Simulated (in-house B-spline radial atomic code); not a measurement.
Configurations of Bh IV (Bh3+), with energies counted from [Rn] 5f14 (6d3/2)4. Method: Dirac-Hartree-Fock, average of each configuration as written, Fermi nucleus of rms radius 5.97332 fm. Calculated with an all-electron radial atomic-structure program (B-spline basis). Energies include first-order Breit, QED and recoil terms.

Occupations are held fixed; configurations that lie above the ionisation limit could autoionise.

```json
{"configuration": "[Xe] 4f14 5d10 5f14 6s2 (6p1/2)1 (6p3/2)4 (6d3/2)1 (6d5/2)3 (6f7/2)1", "E - E(ref) (eV)": "93.982", "highest orbital": "6f7/2", "its <r> (bohr)": "4.097"}
{"configuration": "[Xe] 4f14 5d10 5f14 6s2 (6p1/2)1 (6p3/2)4 (6d5/2)4 (9g9/2)1", "E - E(ref) (eV)": "106.45", "highest orbital": "9g9/2", "its <r> (bohr)": "27.58"}
{"configuration": "[Xe] 4f14 (5d3/2)3 (5d5/2)6 5f14 6s2 6p6 (6d3/2)4 (6d5/2)1", "E - E(ref) (eV)": "232.72", "highest orbital": "6d5/2", "its <r> (bohr)": "1.89"}
{"configuration": "[Xe] (4f5/2)6 (4f7/2)7 5d10 5f14 6s2 6p6 (6d3/2)4 (8g7/2)1", "E - E(ref) (eV)": "831.08", "highest orbital": "8g7/2", "its <r> (bohr)": "21.28"}
{"configuration": "[Xe] (4f5/2)5 (4f7/2)8 5d10 5f14 6s2 6p6 (6d3/2)2 (6d5/2)2 (7p1/2)1", "E - E(ref) (eV)": "838.02", "highest orbital": "7p1/2", "its <r> (bohr)": "2.842"}
{"configuration": "[Xe] (4f5/2)5 (4f7/2)8 5d10 5f14 6s2 6p6 (6d3/2)1 (6d5/2)3 8s1", "E - E(ref) (eV)": "851.08", "highest orbital": "8s1/2", "its <r> (bohr)": "4.886"}
```

Q: Order these further configurations by energy, lowest first.
A. [Rn] 5f14 (6d5/2)3 (8p3/2)1
B. [Rn] 5f14 (6d3/2)2 (6d5/2)2
C. [Rn] 5f14 (6d5/2)3 (9g7/2)1
D. [Rn] 5f14 (6d5/2)4
E. [Xe] (4f5/2)5 (4f7/2)8 5d10 5f14 6s2 6p6 (6d5/2)4 (6g7/2)1

A: B (3.9604 eV), D (6.9499 eV), A (28.615 eV), C (38.95 eV), E (863.93 eV).

Q: How far above the reference does [Rn] 5f14 (6d3/2)1 (6d5/2)3 lie?

A: 5.5776 eV; its least bound orbital is 6d5/2 with <r> = 1.938 bohr.

Timing: 13 timed runs behind this took 1.5 to 3.8 s of wall time each (median 1.8 s), on one thread (processor not recorded).
